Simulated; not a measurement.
The first iterations of a band of CH7NOSi + H2O (14 atoms, charge 0, multiplicity 1).

The calculation used RKS PBE-D4/6-31G.

| Item | Value |
| --- | --- |
| movable images | 5 |
| climbing image | yes |
| spring | 5.0 eV/Å² |
| optimiser | quadratic models (default) |
| start path | through a guess of the saddle point |
| force threshold | 0.05 eV/Å |
| iteration limit | 60 |
| end points | relaxed |

Image 0:

```xyz
14
Properties=species:S:1:pos:R:3
Si -0.999 0.021 -0.374
O 0.738 0.310 -0.088
C 1.544 -0.734 0.544
H -1.730 -0.115 0.940
H -1.374 1.183 -1.248
N -1.302 -1.490 -1.230
H 0.566 1.838 0.743
O 0.013 2.585 1.125
H 2.583 -0.375 0.556
H 1.215 -0.926 1.583
H 1.488 -1.674 -0.034
H -1.602 -2.337 -0.755
H -1.148 -1.603 -2.228
H 0.010 3.317 0.466
```

Image 6:

```xyz
14
Properties=species:S:1:pos:R:3
Si -1.855 0.893 -0.312
O 1.284 0.205 -0.138
C 2.218 -0.546 0.686
H -3.170 0.821 0.428
H -2.021 1.535 -1.680
N -1.212 -0.767 -0.738
H 0.487 -0.372 -0.433
O -0.725 1.643 0.752
H 1.740 -0.964 1.594
H 2.687 -1.371 0.116
H 3.007 0.154 0.997
H -1.419 -1.548 -0.110
H -1.254 -1.048 -1.720
H 0.235 1.364 0.557
```

| iteration | highest image above the first end (eV) | largest band force component (eV/Å) |
| --- | --- | --- |
| 1 | 52.717 | 157.490 |
| 2 | 36.266 | 106.026 |
| 3 | 14.031 | 31.632 |
| 4 | 6.727 | 16.276 |
| 5 | 2.497 | 8.415 |
| 6 | 0.995 | 4.078 |
| 7 | 1.027 | 2.146 |
| 8 | 0.960 | 1.622 |
| 9 | 0.805 | 1.546 |
| 10 | 0.728 | 0.645 |
| 11 | 0.659 | 0.534 |
| 12 | 0.600 | 0.371 |
| 13 | 0.674 | 0.331 |
| 14 | 0.691 | 0.758 |
| 15 | 0.685 | 0.448 |

Problem. Does the band converge within its limit, and where does its top end?

Solution. It converged. It ended after 46 iterations with the highest image 0.526 eV above the first end. The profile has 2 maxima (images 2, 4) with wells between them (image 3): this band takes more than one step, which may be the mechanism or a detour left from its start path. A vibrational analysis at the climbing image gives one clearly imaginary mode, 442i cm⁻¹, and a faint second one (31i cm⁻¹) that may be numerical noise or a soft torsion: probably a first-order saddle point. The orbitals stay closed-shell, which can raise the energy where a bond breaks towards radicals; this wasn't checked here. Limits of this set-up: no polarisation functions.

Time of the run: 10 min on 1 thread of Intel(R) Xeon(R) Platinum 8488C (Sapphire Rapids), with other jobs on the host, peak memory 0.14 GiB.
